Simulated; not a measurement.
Single points on Sn(NCO)H3 (CH₃NOSn).

```yaml
crystal:
  periodic: [false, false, false]
  atoms:
    - {symbol: Sn, position_ang: [-0.018132, 0.019009, -1.162572]}
    - {symbol: N, position_ang: [-0.180483, 0.261197, 0.848848]}
    - {symbol: C, position_ang: [0.005336, 0.004002, 2.010700]}
    - {symbol: O, position_ang: [0.154810, -0.201351, 3.160786]}
    - {symbol: H, position_ang: [1.652545, -0.017931, -1.512961]}
    - {symbol: H, position_ang: [-0.805696, 1.383009, -1.810891]}
    - {symbol: H, position_ang: [-0.808389, -1.447944, -1.533901]}
basis:
  gaussian: {orbitals: def2-TZVP, initial_orbitals: start.molden}
hamiltonian: {xc: pbe0, dispersion: d4}
scf: {omitted_lower_state_checks: [starts]}
output: {orbitals: {seedname: orbitals}}
```

The file start.molden holds the orbitals of an earlier run on this structure, at another level or in another basis.

```sh
$ dft run in.yaml --threads 2 --pin off --events-out ev --progress --plain --max-ram 32768MiB --backend cpu
```

Output, abridged:

```
Functional definition: PBE0
1079 factors; their error is unknown
mean field evaluation 1: about -10448.3063 eV, gradient 1.3e2 eV
mean field evaluation 2: about -10450.9580 eV, gradient 2.9e0 eV
mean field evaluation 4: about -10451.0739 eV, gradient 2.8e-1 eV
mean field evaluation 8: about -10451.0740 eV, gradient 7.3e-6 eV
mean field -10451.07400434 eV, -384.0698856672 hartree, gradient 7.3e-6 eV, S^2 0.000000; 0 other end points of the search recorded, 0 dependent functions left out
reference -10451.07403959 eV, -384.0698869626 hartree; 23, 23 occupied and 138, 138 virtual orbitals, 1079 factors
Total energy: -10451.18467957 eV, -384.0739529067 hartree
Checks for a lower state left out: starts
```

Run time 2.1 s (2 threads of AMD EPYC 7R13 on a shared host).

The first input with `gaussian: {orbitals: STO-3G}`, `hamiltonian: {xc: hf}` (abridged; 0.45 s):

```
Functional definition: HF
mean field -166806.62162509 eV, -6130.0302791329 hartree, gradient 1.1e-5 eV, S^2 0.000000
Total energy: -166806.62162509 eV, -6130.0302791329 hartree
Checks for a lower state left out: starts
```

Geometry: r2SCAN-D4/def2-SVP.

In the def2 sets Sn takes a core potential, while STO-3G treats all electrons; there is no spin–orbit coupling.
